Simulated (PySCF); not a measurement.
C₈H₈OS.
Z-matrix (Å and degrees, PBE0-D3(BJ)/def2-SVP geometry), rows numbered from 1:
```
O 
S   1  1.5027
C   2  1.8417  1  106.82
C   3  1.5225  2  106.82  1   -73.20
C   4  1.5034  3  105.62  2   -37.01
C   5  1.3935  4  127.75  3  -159.34
C   6  1.3959  5  119.45  4  -178.42
C   7  1.3966  6  120.95  5     0.30
C   8  1.3946  7  120.04  6    -0.20
C   9  1.3894  8  118.41  7    -0.53
H   3  1.1021  2  106.54  1   166.96
H   3  1.0982  2  106.13  1    50.10
H   4  1.1006  3  112.02  2  -159.83
H   4  1.1028  3  109.96  2    80.76
H   6  1.0930  5  120.33  4     1.66
H   7  1.0926  6  119.51  5  -179.62
H   8  1.0923  7  119.97  6   179.99
H   9  1.0928  8  120.85  7   179.69
```

Level: PBE0/pcSseg-1 in PySCF, non-relativistic, on one gas-phase PBE0-D3(BJ)/def2-SVP geometry that isn't relaxed in the solvent. The solvent is an IEF-PCM continuum (cavity from Bondi-type radii × 1.2). Only the electrostatic response of the medium enters.

```json
{"run": "gas", "E − E(gas) (kcal/mol)": "0.00", "HOMO (eV)": "-6.59", "HOMO–LUMO gap (eV)": "5.57", "dipole (D)": "4.27"}
{"run": "P", "E − E(gas) (kcal/mol)": "-8.35", "HOMO (eV)": "-6.85", "HOMO–LUMO gap (eV)": "5.89", "dipole (D)": "5.49"}
{"run": "Q", "E − E(gas) (kcal/mol)": "-9.72", "HOMO (eV)": "-6.90", "HOMO–LUMO gap (eV)": "5.93", "dipole (D)": "5.70"}
```

Q: The runs were made in acetone and tetrahydrofuran. Which run belongs to which solvent?

A: P = tetrahydrofuran, Q = acetone. The dielectric constants are 7.426 (tetrahydrofuran), 20.49 (acetone), and the energy falls further as ε rises. In this model the ground state sees the solvent through ε alone.

Q: How constant is the ratio of the lowering to (ε − 1)/(2ε + 1)?

A: 
```csv
solvent,(ε − 1)/(2ε + 1),E − E(gas) (kcal/mol),ratio (kcal/mol),polarisation term (kcal/mol)
tetrahydrofuran,0.405,-8.35,-20.6,-9.80
acetone,0.464,-9.72,-20.9,-11.71
```

The ratio changes by +1.6 % in size from tetrahydrofuran to acetone. The polarisation term is half the interaction of the solute with the induced surface charges.

Timing: 3 timed runs behind this (PBE0/pcSseg-1 NMR shielding; inputs of 18 atoms) took 44 s to 1.8 min of wall time each, on one thread (processor not recorded).
